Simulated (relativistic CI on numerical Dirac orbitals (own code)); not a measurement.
Computed by Dirac-Coulomb-Breit CI, orbitals from a KLI potential per configuration, model QED (radiative potential, 1s self-energy scaled to tabulated hydrogen-like ionisation energies), unscaled Slater integrals (own radial code, finite nucleus).

The strongest absorption lines from the ground level of an ion, among the configurations computed and to levels below about 213 eV (vacuum wavelength in Å, gf): 68.667 (1.8), 69.500 (1.2), 69.744 (0.095), 70.643 (0.75), 72.362 (0.39), 74.435 (0.11), 75.329 (0.24), 76.531 (0.26).

(1) Which ion is it?
A. Bh32+
B. Rf29+
C. Cf23+
D. Md26+

Results:

(1) B. Rf29+ has 75 electrons and the ground level 5s2 5p6 5d7 4F_9/2; the strongest line goes to 5s2 5p6 5d6 5f 2I°_11/2. The pattern of lines fixes the number of electrons, and along that sequence the line energies rise steadily with the charge (about as its square where n changes within one kind of shell, about linearly where n is kept but much faster in heavy ions where fine structure, which grows about as Z⁴, sets the gap, and irregularly where shells cross), which fixes Z. Configurations outside the model, such as inner-shell arrays, can give stronger lines. At this charge energies of transitions that change n are usually good to better than 1 %, and those within a shell (Δn = 0) to a few per cent. Terms inside the open d or f shell come out 10 to 20 % too wide with unscaled integrals.

LS names give the leading component of a level, which can be under half, so a name can repeat, a term be missing and a line seem to break the LS rules.

Timing: the run behind this took 3.4 s on one thread (processor not recorded).
